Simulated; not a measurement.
A set of 12 reactions (ligand exchange), with CCSD(T)/CBS values in kJ/mol:

```tsv
reaction	ΔE
`OB(F)N[SiH3]` + CH₃SH → `CSB(O)F` + `N[SiH3]`	45.4
`[SiH3]C[BH][AlH][SiH3]` + `[AlH2][SH]` → `[AlH2][S][AlH][SiH3]` + `BC[SiH3]`	-160.2
`C=C[Si](N)(F)Cl` + HCl → `C=C[Si](F)(Cl)Cl` + NH₃	-31.2
`OB(F)N[SiH3]` + `O[SiH3]` → `OB(F)O[SiH3]` + `N[SiH3]`	-21.4
`BCC(C)[SiH3]` + `F[SiH2][SeH]` → `B[Se][SiH2]F` + `CC(C)[SiH3]`	-87.8
`[SiH3][NH][AlH][BH]Cl` + H₂Te → `[SiH3][NH][AlH][TeH]` + `BCl`	-149.6
`C[O][Al]([NH2])[SH]` + H–F → `C[O][Al]([F])[SH]` + NH₃	-94.4
`[SiH3]C[BH][AlH][SiH3]` + `[SiH3]S` → `[SiH3][AlH][S][SiH3]` + `BC[SiH3]`	-159.3
`C=CC#[C][GaH2]` + `OCC(F)(F)F` → `FC(F)(F)C[O][GaH2]` + `C#CC=C`	-27.0
`[NH2][InH][AlH][OH]` + HCl → `[NH2][InH][Cl]` + `[OH][AlH2]`	-79.7
`N=C(F)S[SiH2]F` + `CC(=O)O` → `CC(=O)O[SiH2]F` + `N=C(F)S`	-39.5
`CN[SiH2][AsH2]` + CH₃OH → `CN[SiH2]OC` + `[AsH3]`	-79.9
```

Calculated with an electronic-structure code (gas phase, PBE0-D4/def2-TZVP geometries, no zero-point term in ΔE). CBS: MP2 limit from def2 TZ/QZ plus the TZ coupled-cluster correction, frozen cores. This one scheme is used for every species. Functionals use def2-TZVPP. B3LYP here is the variant with VWN-RPA as its local correlation; programs differ in this. Elements past krypton have def2 core potentials. For As, Ga, In, Se, Te outer-core shells are correlated without core-valence functions, which leaves a few kJ/mol of doubt a bond. Scalar relativity is left out up to krypton. One conformer a species, not always the lowest. Close contacts that the SMILES don't draw, and that count in the energies: H···Al 2.01 Å in `[AlH2][S][AlH][SiH3]`.

Give the mean, mean absolute and largest difference (level minus CCSD(T)/CBS, kJ/mol) for: PBE-D4, ωB97X-V, ωB97M-V, PBE, r2SCAN, PBE0, B3LYP, MP2/def2-TZVPP, SCS-MP2/def2-TZVPP, CCSD/def2-TZVPP, CCSD(T)/def2-TZVPP, MP2/def2-QZVPP, HF/CBS(def2), MP2/CBS(def2). (Best estimate.)

The calculation gave: 
```csv
level,mean,mean absolute,largest
PBE-D4,6.1,8.3,16.1
ωB97X-V,0.7,3.6,8.5
ωB97M-V,0.2,2.6,7.5
PBE,6.1,8.8,16.6
r2SCAN,-0.4,2.7,-5.6
PBE0,4.1,5.3,10.2
B3LYP,0.9,3.8,10.5
MP2/def2-TZVPP,-2.9,3.5,-9.7
SCS-MP2/def2-TZVPP,-2.5,3.2,-7.0
CCSD/def2-TZVPP,1.0,3.3,5.9
CCSD(T)/def2-TZVPP,1.1,2.3,5.1
MP2/def2-QZVPP,-3.7,4.3,-12.4
HF/CBS(def2),-6.1,11.3,-26.6
MP2/CBS(def2),-4.0,5.3,-14.8
```

The largest T1 diagnostic in the set is 0.016, for `[NH2][InH][AlH][OH]` (customary mark 0.02).

CCSD(T)/CBS is a level of theory with its own doubt, and the functionals carry their triple-zeta basis error, so these figures describe this set and don't rank the functionals.

Wall-clock times of runs on species here (2 to 16 atoms): PBE-D4/def2-TZVPP single point (42 runs), 0.2 to 6 s each on 2 to 4 threads, plus one NVIDIA H100 GPU for one of the runs; wB97X-V/def2-TZVPP single point (42 runs), 0.4 to 20 s each on 2 to 4 threads, plus one NVIDIA H100 GPU for one of the runs; MP2/def2-QZVPP single point (30 runs), 3.7 to 48 s each on 2 to 4 threads, plus one NVIDIA H100 GPU for one of the runs; PBE0-D4/def2-TZVP vibrational analysis (38 runs), 1.2 s to 4.9 min each on 2 to 4 threads. They ran on various AMD EPYC, Arm Neoverse and Intel Xeon processors (where recorded). Some hosts and some GPUs were shared, so the times are rough. The program was a development build.
